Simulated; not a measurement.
Results of a calculation; reference values are marked as such.
Task: Neutral nobelium, [Rn] 5f14 7s2. Code: a radial shooting solver on a logarithmic mesh with Libxc functionals. Model: non-relativistic Kohn-Sham, PBE, spin-polarised, spherical densities, point nucleus. Every spin shell is full or empty, so the densities are truly spherical. Functionals are evaluated on that one density, not self-consistently. Rank these exchange functionals by their error against the exact value of the orbitals, and give that value: LDA, B88, revPBE, RPBE, PW91, PW86, WC, SOGGA, EV93, revTPSS, r2SCAN, MVS.

Result: Exact: -511.719 hartree. From best to worst, with 100 (|E| - |E exact|)/|E exact| (equal figures are ties): MVS +0.05, PW91 +0.08, B88 +0.09, RPBE -0.19, r2SCAN -0.21, revPBE -0.22, PW86 -0.42, WC -0.52, EV93 -0.53, revTPSS -0.85, SOGGA -1.59, LDA -3.36.

Run time: the run behind this needed 0.35 s of wall time on one thread (processor not recorded).
